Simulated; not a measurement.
Species: No3.5+. Configuration: [Xe] 4f14 5d10 5f(up 6.5, down 6.5) 6p6 6s(up 0.75, down 0.75) (fractional occupations, a model configuration). Calculated with a radial shooting solver on a logarithmic mesh with Libxc functionals: scalar-relativistic Kohn-Sham, LDA (Slater exchange, Perdew-Wang correlation), spin-polarised, spherical densities, finite nucleus; Fermi nuclear charge, rms radius 5.9 fm (estimated from 0.836 A^(1/3) + 0.57 fm).

Radial electron density D(r) = 4 pi r^2 rho(r):

r (bohr),D(r) (e/bohr)
0.001176,46.46
0.001358,54.30
0.001581,63.59
0.001826,73.30
0.002109,83.80
0.002436,94.91
0.002813,106.3
0.003249,117.7
0.003782,129.1
0.004368,138.5
0.005044,146.1
0.005825,151.1
0.006727,153.1
0.007832,151.8
0.009045,147.6
0.01045,141.7
0.01206,135.8
0.01393,132.3
0.01622,133.7
0.01873,141.7
0.02163,156.2
0.02498,174.9
0.02885,193.1
0.03359,205.3
0.03879,205.7
0.0448,194.8
0.05174,178.3
0.05975,165.8
0.06901,166.0
0.08033,180.8
0.09278,197.9
0.1071,202.5
0.1237,186.4
0.1429,157.6
0.1664,134.9
0.1921,134.6
0.2219,147.7
0.2563,152.4
0.296,134.5
0.3445,98.79
0.3979,69.55
0.4595,56.71
0.5307,55.68
0.6129,54.96
0.7135,48.15
0.824,38.17
0.9516,28.88
1.099,21.80
1.269,16.26
1.466,11.43
1.706,7.003
1.971,3.797
2.276,1.731
2.629,0.6457
3.036,0.1918
3.534,0.04023
4.081,0.006810
4.714,0.0008371

D(r) has 5 maxima, at r = 0.00684, 0.0364, 0.103, 0.248, 0.561 bohr, and minima at 0.0145, 0.0642, 0.179, 0.502 bohr, inside which lie 1.80, 10.70, 30.30, 63.48 electrons.

Cost: the calculation behind this took 0.72 s of wall time on one thread (processor not recorded).
